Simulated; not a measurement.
Reactions of C₂H₆AlFO (`CO[CH2][AlH][F]`).

Computed with an electronic-structure code on PBE0-D4/def2-TZVP structures; ΔE is electronic, products minus reactants. CCSD(T)/CBS adds triple-zeta CCSD(T) − MP2 to the extrapolated MP2 energy (def2 sets, frozen cores). This one scheme is used for every species. For Ge outer-core shells are correlated without core-valence functions, which leaves a few kJ/mol of doubt a bond. Scalar relativity is left out up to krypton. One conformer a species, not always the lowest.

Order these by ΔE at CCSD(T)/CBS, lowest first. (An estimate is asked.)
A. `CO[CH2][AlH][F]` + `[OH][GeH]([F])[SiH3]` → `CO[CH2][AlH][SiH3]` + `[OH][GeH]([F])[F]`
B. `CO[CH2][AlH][F]` + `O[SiH3]` → `[F][AlH][O][SiH3]` + `COC`
C. `CO[CH2][AlH][F]` + H₂ → `[F][AlH2]` + `COC`
D. `CO[CH2][AlH][F]` + `BN(C)[SiH2]C` → `CO[CH2][AlH][CH3]` + `BN(C)[SiH2]F`
E. `CO[CH2][AlH][F]` + `N[SiH2]N` → `N[SiH2][NH][AlH][F]` + `COC`
F. `CO[CH2][AlH][F]` + H₂O → `COCO` + `[F][AlH2]`

B (-45.3 kcal/mol), E (-30.8 kcal/mol), C (-9.6 kcal/mol), F (+7.0 kcal/mol), D (+11.4 kcal/mol), A (+29.9 kcal/mol).

Largest T1 diagnostic: 0.013, for `[OH][GeH]([F])[SiH3]`.

Wall-clock times of runs on species here (2 to 15 atoms): PBE0-D4/def2-TZVP relaxation (16 runs), 0.15 s to 1.7 min each; PBE0-D4/def2-TZVP vibrational analysis (11 runs), 0.15 s to 3.9 min each. They ran on 2 to 4 threads of various AMD EPYC and Arm Neoverse processors (where recorded). Some hosts were shared, so the times are rough. The program was a development build.
